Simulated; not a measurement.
[Ni(CN)4]2- (NiC₄N₄²⁻). Total charge -2; triplet. Geometry PBE-D4/def2-SVPD; atoms count from 1.

| atom | x (Å) | y (Å) | z (Å) |
| --- | --- | --- | --- |
| Ni1 | -0.2164 | -0.1310 | -0.1040 |
| C2 | -0.0402 | -2.0747 | 0.1503 |
| N3 | -0.0231 | -3.2541 | 0.2568 |
| C4 | 1.4516 | 0.3373 | -0.9834 |
| N5 | 2.4573 | 0.6093 | -1.5452 |
| C6 | -1.4921 | 1.1471 | -0.8868 |
| N7 | -2.3175 | 1.8372 | -1.3819 |
| C8 | 0.0295 | 0.5594 | 1.6954 |
| N9 | 0.1509 | 0.9697 | 2.7990 |

A multiply charged anion in the gas phase is held together partly by the finite basis. The highest occupied level of the charge -2 triplet lies above zero (up to 0.06 eV). The electron is either unbound and held by the finite basis, or the level is raised by self-interaction error. At PBE0-D4/def2-TZVPD a singlet of charge -2 lies 0.70 eV below the triplet, each at its own geometry.

Q: Estimate the Mulliken populations from the PBE0/def2-TZVPD orbitals of the program.

A: 
```tsv
atom	charge (e)	spin (α − β)	d electrons
Ni1	-0.36	1.73	8.43
C2	0.18	-0.03	–
N3	-0.55	0.06	–
C4	0.12	0.08	–
N5	-0.57	0.02	–
C6	0.18	-0.03	–
N7	-0.55	0.06	–
C8	0.12	0.08	–
N9	-0.57	0.02	–
```
Mulliken values depend strongly on the basis. With diffuse functions, as here, like atoms can get unlike values, and bond orders can come out too low or too high.

Q: Where does the spin sit?

A: Summed by element: Ni 1.73, C 0.11, N 0.16, of 2 unpaired in all. Largest on single atoms: Ni1 1.73, C4 0.08, C8 0.08.

Q: And the Mayer bond orders between heavy atoms (over 0.3)?

A: Ni1–C2 0.84 (1.97 Å); Ni1–C4 0.82 (1.94 Å); Ni1–C6 0.84 (1.97 Å); Ni1–C8 0.82 (1.94 Å); C2–N3 2.12 (1.18 Å); C4–N5 2.08 (1.18 Å); C6–N7 2.12 (1.18 Å); C8–N9 2.08 (1.18 Å).
